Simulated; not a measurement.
Input:

```yaml
crystal:
  periodic: [false, false, false]
  atoms:
    - { symbol: B, position_ang: [0.1456, -1.8079, -0.4365] }
    - { symbol: C, position_ang: [0.3912, -0.1972, -0.382] }
    - { symbol: B, position_ang: [-0.44809, 0.43049, -1.55287] }
    - { symbol: C, position_ang: [-0.08076, 0.44785, 0.89569] }
    - { symbol: Si, position_ang: [2.19393, 0.15193, -0.68849] }
    - { symbol: "N", position_ang: [3.21643, -0.57161, 0.59198] }
    - { symbol: H, position_ang: [0.6327, -2.4982, 0.3275] }
    - { symbol: H, position_ang: [-0.6229, -2.184, -1.2487] }
    - { symbol: H, position_ang: [-1.22274, 1.28835, -1.4078] }
    - { symbol: H, position_ang: [-0.23317, 0.09028, -2.71447] }
    - { symbol: H, position_ang: [0.54993, -0.02996, 1.79608] }
    - { symbol: H, position_ang: [-1.11993, 0.24816, 1.11671] }
    - { symbol: H, position_ang: [0.14283, 1.53166, 1.01488] }
    - { symbol: H, position_ang: [2.46691, 1.61349, -0.69398] }
    - { symbol: H, position_ang: [2.60317, -0.41774, -2.00116] }
    - { symbol: H, position_ang: [4.23019, -0.38574, 0.31574] }
    - { symbol: H, position_ang: [3.0408, -0.01211, 1.45811] }
basis:
  gaussian: { orbitals: def2-SVP }
hamiltonian:
  xc: revpbe
relax:
  f_tol: 0.015
  max_steps: 40
output:
  orbitals: {}
```

Run as:

```bash
$ dft run input.yaml --threads 2 --pin off --max-ram 3072MiB --backend cpu --events-out ev --progress --plain --runs-dir out
```

Hardware: 2 threads of Intel(R) Xeon(R) Platinum 8488C (Sapphire Rapids), with other jobs on the host.

Q: Roughly how long does this run take, and how much memory?

A: 110 s, with a peak of 0.21 GiB, for 40 ionic steps.
